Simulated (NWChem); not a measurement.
|  | SMILES | formula | geometry optimised at |
|---|---|---|---|
| A | [F][SnH2][F] | SnH2F2 | PBE0/def2-SVP |
| B | [BeH][GeH3] | BeGeH4 | PBE0/def2-SVP |
| C | [NH2][Cd][I] | CdNH2I | PBE0/def2-SVP |
| D | OB(F)I | BHOIF | PBE0/def2-SVP |

Task: Rank by lowest singlet excitation energy, lowest first, as NWChem gives it at BHandHLYP/def2-SVP, TDA; def2 core potentials past Kr. Flexible species stand in one conformer each, which need not be the lowest.

Result: C (4.77 eV), B (5.36 eV), D (6.94 eV), A (8.15 eV)
